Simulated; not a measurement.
An input meant for Hf(C5H4NMe2)Cl3 (C7H10Cl3HfN) (charge 0, singlet; atoms displaced at random, 0.15 Å in each coordinate).

```yaml
crystal:
  periodic: [false, false, false]
  atoms:
    - {symbol: Hf, position_ang: [-1.207936, -0.752237, -1.369110]}
    - {symbol: C, position_ang: [0.002463, -0.261469, 0.887067]}
    - {symbol: N, position_ang: [0.661115, 1.199804, 0.511385]}
    - {symbol: C, position_ang: [2.137284, 1.290561, 0.315188]}
    - {symbol: C, position_ang: [-0.189449, 2.046294, 0.894736]}
    - {symbol: C, position_ang: [0.569658, -1.113278, 0.305121]}
    - {symbol: C, position_ang: [-0.418523, -2.389322, 0.321376]}
    - {symbol: C, position_ang: [-1.912877, -1.743014, 0.734479]}
    - {symbol: C, position_ang: [-1.198642, -0.311922, 0.750482]}
    - {symbol: H, position_ang: [2.441264, 2.220091, 0.184359]}
    - {symbol: H, position_ang: [2.141979, 1.074306, -0.896053]}
    - {symbol: H, position_ang: [2.695894, 0.438371, 0.981707]}
    - {symbol: H, position_ang: [0.507573, 3.031034, 1.153795]}
    - {symbol: H, position_ang: [-0.858316, 2.676271, -0.087597]}
    - {symbol: H, position_ang: [-0.890811, 2.447308, 1.622612]}
    - {symbol: H, position_ang: [2.029584, -1.556432, 0.018550]}
    - {symbol: H, position_ang: [-0.315978, -3.456029, 0.102204]}
    - {symbol: H, position_ang: [-2.790015, -2.301990, 0.699707]}
    - {symbol: H, position_ang: [-2.168045, 0.249540, 1.049432]}
    - {symbol: Cl, position_ang: [1.155405, -0.728385, -2.843710]}
    - {symbol: Cl, position_ang: [-1.977960, 1.039899, -1.981883]}
    - {symbol: Cl, position_ang: [-2.143601, -2.805063, -2.540223]}
basis:
  gaussian: {orbitals: def2-mTZVPP}
magnetization: {spin_polarized: true, initial_magnetization: 1}
hamiltonian: {xc: {name: B2GP-PLYP}}
```

```sh
$ dft run in.yaml --threads 2 --pin off --events-out ev --progress --plain --max-ram 32768MiB --backend cuda --devices 0, --max-vram 18GiB
```

It prints (some lines left out):

```
Error: a molecule whose nuclei and cores have a total charge of 122 cannot have a net charge of 0 together with 1 unpaired electrons
```

Question: Something in this input is off. What?

Answer: The number of unpaired electrons doesn't fit the electron count. The program refused the input.

Run time: the calculation behind this (22 atoms in its input) lasted 0.06 s of wall time on one NVIDIA H100 GPU, with 2 threads of AMD EPYC 7R13. The host and GPU were shared, and the program was a development build.
